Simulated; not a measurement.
Species: CH$_{5}$BN$_{2}$, SMILES `N/B=C/N` (charge 0, multiplicity 1).

Q: Give a relaxed geometry from B3LYP-D3(BJ)/def2-TZVP.

A: This is not unique; one that fits is the end point of this relaxation (other conformers can exist; outside a Z-matrix the atoms follow the SMILES, hydrogens last).
Z-matrix (Å, degrees):
```
B
N 1 1.3665
H 2 1.0085 1 123.58
H 2 1.0093 3 113.10 1 -179.65
C 1 1.3967 4 152.03 2 -175.70
H 5 1.0873 1 116.29 4 86.44
N 5 1.4304 6 113.08 1 175.73
H 7 1.0110 5 112.31 6 177.94
H 7 1.0134 8 107.91 5 123.68
```
